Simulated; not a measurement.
Relaxation of Ge2H6O2 (intended: SMILES [OH][GeH2][GeH2][OH]; torsions set: O1-Ge2-Ge3-O4 = 120 deg, H5-O1-Ge2-Ge3 = -60 deg, Ge2-Ge3-O4-H10 = 120 deg). Method: PBE0/def2-TZVP, restricted as run.

Input:
```yaml
crystal:
  periodic: [false, false, false]
  atoms:
    - { symbol: O, position_ang: [1.1935, 1.6782, -1.4123] }
    - { symbol: Ge, position_ang: [0.1093, 0.2622, -1.2748] }
    - { symbol: Ge, position_ang: [0.1375, -0.5452, 0.9782] }
    - { symbol: O, position_ang: [-1.5153, -0.4681, 1.6576] }
    - { symbol: H, position_ang: [0.8191, 2.3398, -0.7777] }
    - { symbol: H, position_ang: [0.5984, -0.8578, -2.2281] }
    - { symbol: H, position_ang: [-1.3345, 0.6764, -1.6572] }
    - { symbol: H, position_ang: [1.0893, 0.3334, 1.8295] }
    - { symbol: H, position_ang: [0.6338, -2.0134, 0.9928] }
    - { symbol: H, position_ang: [-1.7312, -1.4056, 1.8922] }
basis:
  gaussian: { orbitals: def2-TZVP }
hamiltonian:
  xc: pbe0
magnetization:
  spin_polarized: false
relax:
  f_tol: 0.004
  max_steps: 150
  escape_saddle: false
```

Output:

```
[...]
integrals: 0.13 GiB planned
1368 factors; their error is unknown
mean field: 1.31 GiB planned
mean field -117212.61273374 eV, -4307.4840684023 hartree, gradient 1.4e-5 eV, S^2 0.000000; 0 other end points of the search recorded, 0 dependent functions left out
the calculation of the forces begins
reference -117212.61276688 eV, -4307.4840696202 hartree; 43, 43 occupied and 151, 151 virtual orbitals, 1368 factors
relax step  14: F+E_penalty+E_count = -117212.61273374 eV  Δ(F+E_penalty+E_count) = -1.382e-3 eV  max|allowed force component| = 8.066e-3 eV/Å  Δτ_max = 0.0387 Å  (31 SCF iters, accepted)
these checks for a lower state are left out or cut short: starts, cluster_reference, orbital_swaps, neighbouring_geometries, increment
integrals: 0.13 GiB planned
1368 factors; their error is unknown
mean field: 1.32 GiB planned
mean field -117212.61354389 eV, -4307.4840981750 hartree, gradient 2.0e-5 eV, S^2 0.000000; 0 other end points of the search recorded, 0 dependent functions left out
the calculation of the forces begins
reference -117212.61357718 eV, -4307.4840993984 hartree; 43, 43 occupied and 151, 151 virtual orbitals, 1368 factors
relax step  15: F+E_penalty+E_count = -117212.61354389 eV  Δ(F+E_penalty+E_count) = -8.102e-4 eV  max|allowed force component| = 8.756e-2 eV/Å  Δτ_max = 0.1231 Å  (30 SCF iters, accepted)
these checks for a lower state are left out or cut short: starts, cluster_reference, orbital_swaps, neighbouring_geometries, increment
integrals: 0.13 GiB planned
1368 factors; their error is unknown
mean field: 1.32 GiB planned
mean field -117212.61392829 eV, -4307.4841123013 hartree, gradient 1.5e-5 eV, S^2 0.000000; 0 other end points of the search recorded, 0 dependent functions left out
the calculation of the forces begins
reference -117212.61396159 eV, -4307.4841135250 hartree; 43, 43 occupied and 151, 151 virtual orbitals, 1368 factors
relax step  16: F+E_penalty+E_count = -117212.61392829 eV  Δ(F+E_penalty+E_count) = -3.844e-4 eV  max|allowed force component| = 5.551e-2 eV/Å  Δτ_max = 0.0188 Å  (32 SCF iters, accepted)
these checks for a lower state are left out or cut short: starts, cluster_reference, orbital_swaps, neighbouring_geometries, increment
integrals: 0.13 GiB planned
1368 factors; their error is unknown
mean field: 1.31 GiB planned
mean field evaluation 128: about -117212.6145 eV, gradient 1.4e-5 eV
mean field -117212.61452541 eV, -4307.4841342452 hartree, gradient 1.5e-5 eV, S^2 0.000000; 0 other end points of the search recorded, 0 dependent functions left out
the calculation of the forces begins
reference -117212.61455867 eV, -4307.4841354675 hartree; 43, 43 occupied and 151, 151 virtual orbitals, 1368 factors
relax step  17: F+E_penalty+E_count = -117212.61452541 eV  Δ(F+E_penalty+E_count) = -5.971e-4 eV  max|allowed force component| = 2.041e-2 eV/Å  Δτ_max = 0.0158 Å  (31 SCF iters, accepted)
these checks for a lower state are left out or cut short: starts, cluster_reference, orbital_swaps, neighbouring_geometries, increment
integrals: 0.13 GiB planned
1368 factors; their error is unknown
mean field: 1.31 GiB planned
mean field -117212.61451224 eV, -4307.4841337611 hartree, gradient 1.5e-5 eV, S^2 0.000000; 0 other end points of the search recorded, 0 dependent functions left out
the calculation of the forces begins
reference -117212.61454548 eV, -4307.4841349827 hartree; 43, 43 occupied and 151, 151 virtual orbitals, 1368 factors
relax step  18: F+E_penalty+E_count = -117212.61451224 eV  Δ(F+E_penalty+E_count) = +1.317e-5 eV  max|allowed force component| = 2.802e-2 eV/Å  Δτ_max = 0.0138 Å  (32 SCF iters, rejected (line search))
these checks for a lower state are left out or cut short: starts, cluster_reference, orbital_swaps, neighbouring_geometries, increment
integrals: 0.13 GiB planned
1368 factors; their error is unknown
mean field: 1.32 GiB planned
mean field -117212.61458801 eV, -4307.4841365458 hartree, gradient 1.5e-5 eV, S^2 0.000000; 0 other end points of the search recorded, 0 dependent functions left out
the calculation of the forces begins
reference -117212.61462127 eV, -4307.4841377678 hartree; 43, 43 occupied and 151, 151 virtual orbitals, 1368 factors
relax step  19: F+E_penalty+E_count = -117212.61458801 eV  Δ(F+E_penalty+E_count) = -6.260e-5 eV  max|allowed force component| = 3.030e-3 eV/Å  Δτ_max = 0.0067 Å  (33 SCF iters, accepted)
these checks for a lower state are left out or cut short: starts, cluster_reference, orbital_swaps, neighbouring_geometries, increment
integrals: 0.13 GiB planned
1368 factors; their error is unknown
mean field: 1.31 GiB planned
mean field -117212.61472094 eV, -4307.4841414307 hartree, gradient 1.5e-5 eV, S^2 0.000000; 0 other end points of the search recorded, 0 dependent functions left out
the calculation of the forces begins
reference -117212.61475416 eV, -4307.4841426514 hartree; 43, 43 occupied and 151, 151 virtual orbitals, 1368 factors
relax step  20: F+E_penalty+E_count = -117212.61472094 eV  Δ(F+E_penalty+E_count) = -1.329e-4 eV  max|allowed force component| = 1.525e-2 eV/Å  Δτ_max = 0.0302 Å  (31 SCF iters, accepted)
these checks for a lower state are left out or cut short: starts, cluster_reference, orbital_swaps, neighbouring_geometries, increment
integrals: 0.13 GiB planned
1368 factors; their error is unknown
mean field: 1.31 GiB planned
mean field -117212.61477986 eV, -4307.4841435959 hartree, gradient 1.5e-5 eV, S^2 0.000000; 0 other end points of the search recorded, 0 dependent functions left out
the calculation of the forces begins
reference -117212.61481305 eV, -4307.4841448158 hartree; 43, 43 occupied and 151, 151 virtual orbitals, 1368 factors
relax step  21: F+E_penalty+E_count = -117212.61477986 eV  Δ(F+E_penalty+E_count) = -5.892e-5 eV  max|allowed force component| = 1.470e-2 eV/Å  Δτ_max = 0.0229 Å  (31 SCF iters, accepted)
these checks for a lower state are left out or cut short: starts, cluster_reference, orbital_swaps, neighbouring_geometries, increment
integrals: 0.13 GiB planned
1368 factors; their error is unknown
mean field: 1.31 GiB planned
mean field evaluation 160: about -117212.6147 eV, gradient 2.9e-1 eV
mean field -117212.61480928 eV, -4307.4841446773 hartree, gradient 1.5e-5 eV, S^2 0.000000; 0 other end points of the search recorded, 0 dependent functions left out
the calculation of the forces begins
reference -117212.61484247 eV, -4307.4841458967 hartree; 43, 43 occupied and 151, 151 virtual orbitals, 1368 factors
relax step  22: F+E_penalty+E_count = -117212.61480928 eV  Δ(F+E_penalty+E_count) = -2.942e-5 eV  max|allowed force component| = 8.427e-3 eV/Å  Δτ_max = 0.0122 Å  (32 SCF iters, accepted)
these checks for a lower state are left out or cut short: starts, cluster_reference, orbital_swaps, neighbouring_geometries, increment
integrals: 0.13 GiB planned
1368 factors; their error is unknown
mean field: 1.31 GiB planned
mean field -117212.61481553 eV, -4307.4841449068 hartree, gradient 1.5e-5 eV, S^2 0.000000; 0 other end points of the search recorded, 0 dependent functions left out
the calculation of the forces begins
reference -117212.61484871 eV, -4307.4841461261 hartree; 43, 43 occupied and 151, 151 virtual orbitals, 1368 factors
relax step  23: F+E_penalty+E_count = -117212.61481553 eV  Δ(F+E_penalty+E_count) = -6.244e-6 eV  max|allowed force component| = 2.690e-3 eV/Å  Δτ_max = 0.0049 Å  (33 SCF iters, accepted)
integrals: 0.13 GiB planned
1368 factors; their error is unknown
mean field: 1.31 GiB planned
mean field -117212.61481553 eV, -4307.4841449067 hartree, gradient 6.6e-5 eV, S^2 0.000000; 1 other end points of the search recorded, 0 dependent functions left out
the calculation of the forces begins
reference -117212.61484871 eV, -4307.4841461261 hartree; 43, 43 occupied and 151, 151 virtual orbitals, 1368 factors
Total energy: -117212.61484871 eV, -4307.4841461261 hartree
Atom 0 at     1.443074     1.348252    -1.564969 Å, force    -0.001878    -0.001897     0.000753 eV/Å
Atom 1 at    -0.016803     0.357557    -1.258012 Å, force     0.002635     0.001220     0.001333 eV/Å
Atom 2 at     0.075312    -0.509518     1.015525 Å, force    -0.000082    -0.000090    -0.001755 eV/Å
Atom 3 at    -1.555387    -1.196718     1.293867 Å, force     0.002348    -0.000537     0.002690 eV/Å
Atom 4 at     1.416549     2.191582    -1.108034 Å, force    -0.000854    -0.000087    -0.000230 eV/Å
Atom 5 at     0.062397    -0.754468    -2.311886 Å, force    -0.000403     0.000519     0.000004 eV/Å
Atom 6 at    -1.279253     1.220019    -1.465713 Å, force    -0.000079     0.000376    -0.000998 eV/Å
Atom 7 at     0.346266     0.605547     2.053487 Å, force    -0.000074    -0.001574    -0.000553 eV/Å
Atom 8 at     1.136508    -1.615471     1.207639 Å, force    -0.001347     0.001072     0.000974 eV/Å
Atom 9 at    -1.628763    -1.646883     2.138297 Å, force    -0.000265     0.000998    -0.002219 eV/Å
Dipole moment:    -0.018748     0.072173     0.358839 e Å
```

Vibrations at the relaxed geometry, end of the output:

```
Atom 1 at    -0.016803     0.357557    -1.258012 Å, force     0.002692     0.001272     0.001336 eV/Å
Atom 2 at     0.075312    -0.509518     1.015525 Å, force    -0.000038    -0.000068    -0.001751 eV/Å
Atom 3 at    -1.555387    -1.196719     1.293867 Å, force     0.002353    -0.000590     0.002702 eV/Å
Atom 4 at     1.416549     2.191582    -1.108035 Å, force    -0.000845    -0.000060    -0.000259 eV/Å
Atom 5 at     0.062397    -0.754467    -2.311886 Å, force    -0.000457     0.000532     0.000006 eV/Å
Atom 6 at    -1.279253     1.220019    -1.465713 Å, force    -0.000034     0.000396    -0.001042 eV/Å
Atom 7 at     0.346266     0.605547     2.053486 Å, force    -0.000108    -0.001632    -0.000566 eV/Å
Atom 8 at     1.136508    -1.615471     1.207639 Å, force    -0.001362     0.001106     0.001004 eV/Å
Atom 9 at    -1.628763    -1.646883     2.138297 Å, force    -0.000259     0.001003    -0.002210 eV/Å
Dipole moment:    -0.018749     0.072172     0.358841 e Å
Vibrations: 31.65 93.04 150.87 169.01 176.67 279.01 340.77 499.91 643.15 664.79 672.53 691.76 728.58 783.01 855.94 883.17 932.33 942.68 2103.10 2116.99 2125.81 2174.01 3893.22 3899.21 cm⁻¹, zero-point energy 1.602571 eV
```

Outcome: the intended bonds are there; minimum. Another start of this set ends 1.26 kcal/mol lower at this level (same bonds; that end against this one: sorted bond angles differing by up to 8°; O–Ge–Ge–O torsions 9° against 169°; C1). Bonds are judged by distance (1.2 times the sum of covalent radii, 1.32 for bridging hydrogen, 1.5 where pieces are held stiffly; atoms across a flat four-ring of two O, N, S or halogen bridges, and doubly bridged s-block atoms, are not joined).
